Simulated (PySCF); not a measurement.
This PySCF input asks for the NMR shieldings of B₂Br₄H₂; the geometry comes from PBE0-D3(BJ)/def2-SVP.

```python
import basis_set_exchange as bse
import numpy as np
from pyscf import gto, dft
from pyscf.prop import nmr

atoms = """
B    -0.345659   -0.749925   -0.382916
Br   -2.174279   -1.203346   -0.002759
Br    0.723368   -1.849579   -1.543415
H     0.316031   -0.551387    0.770798
B     0.379889    0.729533    0.363162
Br   -0.688595    1.826305    1.525766
Br    2.207267    1.184408   -0.021373
H    -0.279793    0.528340   -0.792974
"""
names = dict.fromkeys(["B", "Br", "H"], "pcSseg-1")
basis = {el: gto.basis.parse(bse.get_basis(n, elements=[el], fmt="nwchem")) for el, n in names.items()}
mol = gto.M(atom=atoms, basis=basis, charge=0, verbose=0)
mf = dft.RKS(mol, xc="PBE0")
mf.grids.level = 2
mf.grids.alignment = dft.numint.BLKSIZE   # the property module wants whole blocks of grid points
mf.conv_tol = 1e-9
mf.kernel()

calc = nmr.RKS(mf)   # GIAO
C = mf.mo_coeff
Co = C[:, mf.mo_occ > 0]
resp = mf.gen_response(singlet=True, hermi=2)
def vind(x):   # induced exchange potential for any number of trial vectors
    d = np.einsum("pi,xij,qj->xpq", C, 2 * x.reshape(-1, C.shape[1], Co.shape[1]), Co, optimize=True)
    return np.einsum("xpq,pi,qj->xij", resp(d - d.transpose(0, 2, 1)), C, Co, optimize=True).ravel()
mo1, _ = nmr.rhf.solve_mo1(calc, with_cphf=vind)
sigma = calc.kernel(mo1)
for i, s in enumerate(sigma):   # ppm
    w = np.linalg.eigvalsh((s + s.T) / 2)
    print("%2d %-2s iso %8.1f  s11 %8.1f  s22 %8.1f  s33 %8.1f" % (i, mol.atom_pure_symbol(i), w.mean(), *w))
```

**Question.** What are the results?

**Answer.** 
```
 0 B  iso     82.2  s11     69.4  s22     75.9  s33    101.2
 1 Br iso   2370.7  s11   2103.0  s22   2404.0  s33   2605.2
 2 Br iso   2370.4  s11   2102.1  s22   2402.5  s33   2606.6
 3 H  iso     25.6  s11     21.3  s22     26.4  s33     29.1
 4 B  iso     82.0  s11     69.0  s22     75.8  s33    101.1
 5 Br iso   2369.0  s11   2099.2  s22   2403.0  s33   2605.0
 6 Br iso   2369.5  s11   2100.0  s22   2404.2  s33   2604.4
 7 H  iso     25.6  s11     21.3  s22     26.4  s33     29.1
```

These numbers come from an equivalent density-fitted implementation of the same equations, which agrees with the script to about 0.01 ppm for H and up to a few tenths of a ppm for heavy atoms, so last digits may differ.

Relativistic effects, spin–orbit coupling among them, are left out; they matter for Br and for the light atoms bonded to it.

Size and cost of the density-fitted run: 208 basis functions, 47 s wall time on 1 thread of an Arm Neoverse V1, shared host; peak memory 1.3 GiB.
